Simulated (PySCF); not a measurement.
## [Bi(NC)2]+ at several levels of theory

Computed with PySCF 2.14.0 (density fitting, no spin-orbit coupling) at the geometry relaxed with PBE0:

```xyz
5
[Bi(NC)2]+ (singlet)
Bi    0.0000    0.0000   -0.7400
N     1.5385    0.0000    0.6620
C     2.4627    0.0000    1.4256
N    -1.5385    0.0000    0.6620
C    -2.4627    0.0000    1.4256
```

| level | basis | state | HOMO (eV) | gap (eV) | charge on Bi1 (e) | dipole about the centre of mass (D) | largest force component (eV/Å) |
| --- | --- | --- | --- | --- | --- | --- | --- |
| PBE0 | Bi def2-SVP with ECP60, N def2-SVP, C def2-SVP | singlet | -13.68 | 2.81 | 1.54 | 4.22 | 0.01 |
| revPBE | the same | singlet | -12.16 | 0.75 | 1.42 | 3.81 | 1.24 |
| PBE0 | Bi def2-TZVP with ECP60, N def2-TZVP, C def2-TZVP | singlet | -13.83 | 2.99 | 1.44 | 4.10 | 0.87 |

Charges are Mulliken's, which hang on the basis. The relaxation used the grid (50, 194), these runs (75, 302) or, all-electron (x2c bases, spin-free X2C Hamiltonian), (99, 590).

Q: What does BLYP with Bi def2-SVP with ECP60, N def2-SVP, C def2-SVP give here?

A: state singlet, HOMO (eV) -12.08, gap (eV) 0.68, charge on Bi1 (e) 1.37, dipole about the centre of mass (D) 3.73, largest force component (eV/Å) 1.19. Time: 7.1 s on 2 threads of Intel(R) Xeon(R) Platinum 8259CL CPU @ 2.50GHz (Skylake/Cascade Lake) (shared host), from an already converged density.

In the first row's basis the gap widens with exact exchange: 0.7 to 0.8 eV for BLYP, revPBE (none); 2.8 eV for PBE0 (a fixed share).

Small gap, closed shell not tested for a spin-broken solution: BLYP, revPBE.
